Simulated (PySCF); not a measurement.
## Levels of Md⁷⁰⁺ from EOM-EA-GCCSD

Reference: closed-shell Md⁷¹⁺, [Ar] 3d10 4s2; one electron is added. Calculated with PySCF 2.14, two-component X2C-1e with screened spin-orbit coupling, an uncontracted even-tempered set (17 s from 6.4 bohr⁻², ratio 2.6; 15 p from 8.3 bohr⁻², ratio 2.6; 10 d from 8.3 bohr⁻², ratio 2.6; 6 f from 8.5 bohr⁻², ratio 2.8); frozen [Ar]; the 84 highest virtual spinors dropped; of the others 68 kept and the rest restored at second order. No Breit or QED terms. Binding energies in eV.

```tsv
level	Koopmans	second order	EOM-CCSD
4p1/2	5683.9	5685.3	5685.0
4p3/2	5152.4	5154.4	5154.4
```

For comparison, the ionisation energy of Md⁷⁰⁺ is 5680 ± 60 eV (theoretical estimate listed by NIST; NIST Atomic Spectra Database, ionization energies).

The PySCF run behind this took 12 s of wall time on one thread of Arm Neoverse V2. The host was shared with other jobs, which can slow a run. Work shared with other runs, such as the integrals, isn't counted.
